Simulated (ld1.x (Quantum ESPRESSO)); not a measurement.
**radium (Ra): one change to a TM potential, before and after**

```json
{
  "Element": "Ra",
  "Generator": "ld1.x (Quantum ESPRESSO) 7.5",
  "Type": "norm-conserving Troullier–Martins (Kleinman–Bylander form)",
  "Functional": "revPBE",
  "Relativity": "scalar-relativistic",
  "Frozen core": "[Rn]",
  "Valence charge": "2",
  "Reference configuration": "6d0 7s2 7p0",
  "Partial waves": "7s (bound): rc 4.20 bohr; 7p (bound, empty): rc 3.30 bohr; 6d (bound, empty): rc 3.10 bohr",
  "Local potential": "all-electron potential smoothed inside 2.65 bohr (lloc = -1)",
  "Core correction": "a·sin(br)/r model core inside 2.70 bohr"
}
```

All-electron outer shells of the reference configuration (revPBE, scalar-relativistic, ld1.x):

```csv
shell,level (eV),outermost node (bohr),outermost maximum (bohr)
6s,-34.95,0.86,1.53
6p,-16.57,0.98,1.84
7s,-3.23,2.00,4.10
6d,-1.27,1.22,3.00
7p,-1.00,2.56,5.74
```

Change: local potential all-electron potential smoothed inside 2.32 bohr (lloc = -1).

Cutoffs: the cutoffs (Ry, on a coarse ladder) from which the occupation-weighted sum of valence levels, in a spherical-Bessel basis at the reference potential, stays within 10 and 1 mRy of its value at 400 Ry; they do not see the model core or the augmentation charge, which bear on the density cutoff. Errors are all-electron minus pseudo energies relative to the spin-unpolarised reference configuration.

**Question.** What does the change do?

**Answer.** Both files are so soft that the ladder of cutoffs tells neither apart; both files keep a bound ghost (p, s); of the 7 tests that both files solve, the error grows in 0 and shrinks in 1 by more than 15 % and 0.3 meV (median size 15.8 → 14.9 meV); the range in which the p phases agree widens (upper end 0.2 → 2.3).

| quantity | base | changed |
| --- | --- | --- |
| cutoff, loose | 6 Ry | 6 Ry |
| cutoff, tight | 6 Ry | 6 Ry |
| bound ghosts | s, p | s, p |
| error for 6d0 7s1 7p0, meV [ΔE 5.37 eV] | -14 | -12 |
| error for 6d0 7s1.5 7p0, meV [ΔE 2.14 eV] | -2.1 | -1.7 |
| error for 6d0 7s1 7p1, meV [ΔE 2.30 eV] | -16 | -15 |
| error for 6d1 7s1 7p0, meV [ΔE 1.97 eV] | -19 | -19 |
| error for 6d0 7s0 7p2, meV [ΔE 4.68 eV] | -76 | -70 |
| error for 6d0.5 7s1.5 7p0, meV [ΔE 0.98 eV] | -5.9 | -5.9 |
| error for 6d1 7s0 7p0, meV [ΔE 6.97 eV] | -37 | -37 |
| s: phases at 4.56 bohr within 0.05 rad from the reference energy up to (Ry; the scan ends near 5) | 0.6 | 0.4 |
| p: phases at 4.56 bohr within 0.05 rad from the reference energy up to (Ry; the scan ends near 5) | 0.2 | 2.3 |
| d: phases at 4.56 bohr within 0.05 rad from the reference energy up to (Ry; the scan ends near 5) | 0.9 | 0.9 |

Base: The cutoffs count occupied waves only; the empty 7p level needs 25 Ry at the loose tolerance. Changed file: The cutoffs count occupied waves only; the empty 7p level needs 25 Ry at the loose tolerance. A true bound ghost makes a file unfit for plane-wave use even where its test errors are small: the radial tests pick states by their node count and pass the ghost by.

Timing: of two timed runs behind this, the shorter needed 3.6 s of wall time and the longer 4.3 s, on one thread (processor not recorded).
